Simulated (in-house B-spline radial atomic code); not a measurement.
# Ionising neutral actinium with different functionals

Computed with a B-spline radial code for spherical atoms: scalar-relativistic (spin-free X2C) Hamiltonian, Fermi nucleus of rms radius 5.66974 fm, spin-polarised at highest spin, spherical fractional occupations for the functionals, and exact exchange of hybrids averaged over the configuration. The ionisation energy is the difference of two self-consistent energies, [Rn] 6d1 7s2 → [Rn] 7s2, without Breit or QED terms; ε is the level of the shell that loses the electron (its least bound occupied spin orbital). There is no spin-orbit coupling in this Hamiltonian.

```
   method                    rung  ΔSCF (eV)  -ε(6d) (eV)
     PBE0           global hybrid       5.17         3.19
    B3LYP           global hybrid       5.13         2.95
    TPSSh           global hybrid       5.15         2.70
   M06-2X           global hybrid       4.93         3.90
BHandHLYP           global hybrid       4.92         3.71
  r2SCAN0           global hybrid       5.13         3.20
    B97-1           global hybrid       5.07         2.95
    HSE06  range-separated hybrid       5.19         2.82
    wB97X  range-separated hybrid       4.92         4.90
CAM-B3LYP  range-separated hybrid       5.00         4.08
  LC-wPBE  range-separated hybrid       5.02         5.22
```

(1) Among the functionals, which spreads more, the ΔSCF values or the orbital energies?

(2) How do they compare with the NIST value?

Answers

(1) The orbital energies: ΔSCF values span about 0.28 eV and the orbital energies 2.52 eV; here energy differences depend much less on the functional than eigenvalues do.

(2) NIST lists 5.380 eV (measured, ground level to ground level). Errors run from -0.46 to -0.19 eV; HSE06 is closest (-0.19 eV), but part of that can be cancellation, since the calculations leave out spin-orbit coupling, Breit-QED terms, multiplet and fine-structure energies.

Cost: 11 timed runs behind this needed 1.2 to 9.3 s of wall time each (median 1.5 s), on one thread (processor not recorded).
